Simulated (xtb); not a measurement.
xtb input:

```bash
xtb mol.xyz --gfn 2 --ohess tight --chrg -1 --uhf 0
```
mol.xyz:
```
8

C      2.11997785    -0.00555405    -0.11449840
C      1.00964245     0.75271124     0.23277040
C     -0.31181675     0.06763947     0.05424327
F     -0.97300874    -0.02367767     1.19724248
F     -0.39150013    -1.25804243    -0.48495371
F     -1.08613313     0.82065680    -0.76559334
H      3.11273987     0.34310535    -0.05040568
H      2.07567021    -1.04515045    -0.55049433
```

**Question.** Which total energy does the run end on?

**Answer.** -21.77238 Eh (GFN2-xTB).

The optimisation does not keep the starting CF₃ group intact: one C–F bond stretches far beyond its normal length, leaving that fluorine partly detached as fluoride (charge -0.53 e). The energy belongs to this final structure, which need not be the lowest isomer of its formula. Whether it binds its extra electron was not tested at this geometry.
